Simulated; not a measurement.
C$_{3}$F$_{5}$, charge +1, singlet, geometry from GFN2-xTB (a state made from the parent by changing its charge); B97M-V/STO-3G.

The input:
Input:
```yaml
crystal:
  periodic: [false, false, false]
  atoms:
    - {symbol: F, position_ang: [2.23853571, 1.13805035, -0.65904109]}
    - {symbol: C, position_ang: [1.52229357, 0.62936949, 0.20176297]}
    - {symbol: C, position_ang: [0.52200835, 0.06897735, 0.72941571]}
    - {symbol: F, position_ang: [0.17355070, -0.34431065, 1.89373400]}
    - {symbol: C, position_ang: [-0.79947371, -0.27767604, -0.34360917]}
    - {symbol: F, position_ang: [-1.78402896, 0.37374481, 0.17530030]}
    - {symbol: F, position_ang: [-0.52934853, 0.10970854, -1.54745426]}
    - {symbol: F, position_ang: [-0.92859439, -1.55764024, -0.25425196]}
basis:
  gaussian:
    orbitals: STO-3G
hamiltonian:
  xc: {name: B97M-V}
total_charge: 1
accuracy: high
```

It wrote (shortened):

```
Functional definition: B97M-V
870 factors; integrals over basis functions are off by at most 6.1e-8 eV
mean field evaluation 1: about -16446.7408 eV, gradient 3.2e1 eV
mean field evaluation 2: about -16417.1811 eV, gradient 9.6e1 eV
mean field evaluation 4: about -16450.0745 eV, gradient 8.0e0 eV
mean field evaluation 8: about -16450.1709 eV, gradient 4.0e-1 eV
mean field evaluation 16: about -16450.1714 eV, gradient 2.2e-5 eV
mean field -16450.17143017 eV, -604.5326497321 hartree, gradient 9.4e-9 eV, S^2 0.000000; 0 other end points of the search recorded, 0 dependent functions left out
reference -16450.17143187 eV, -604.5326497946 hartree; 31, 31 occupied and 9, 9 virtual orbitals, 870 factors
Total energy: -16450.17143187 eV, -604.5326497946 hartree
```
